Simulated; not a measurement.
Problem. These are the eigenvalues of the occupied orbitals of an atom or ion with whole-number occupations (Ry). Method: non-relativistic Kohn-Sham, LDA (Slater exchange, Perdew-Wang correlation), spin-polarised, spherical densities, point nucleus; computed with a radial shooting solver on a logarithmic mesh with Libxc functionals.

orbital  eigenvalue
1s        -12374.32
2s        -2259.651
2p        -2204.026
3s        -621.4893
3p        -592.6764
3d        -538.6128
4s        -182.2620
4p        -167.8224
4d        -140.5716
4f        -102.0444
5s        -48.33338
5p        -41.81221
5d        -29.83687
5f        -14.13026
6s         -9.73933
6p         -7.33950
6d         -3.33351
7s         -1.10807
7p         -0.54784

Which element is it, and in what charge state? The configuration may be excited. Open shells, if any, are filled with parallel spins first.

Solution. Z = 118, oganesson, charge 0: Og in [Rn] 5f14 6d10 7s2 7p6. The list shows which subshells hold electrons but not how many an open one holds; the 1s level, -6187.2 hartree, gives Z - s = 111.2 by -(Z - s)^2/2, which with screening narrows Z to a few neighbours, and the depths of the outer levels then fix element, charge and occupations together.

Timing: the calculation behind this took 0.52 s on one thread (processor not recorded).
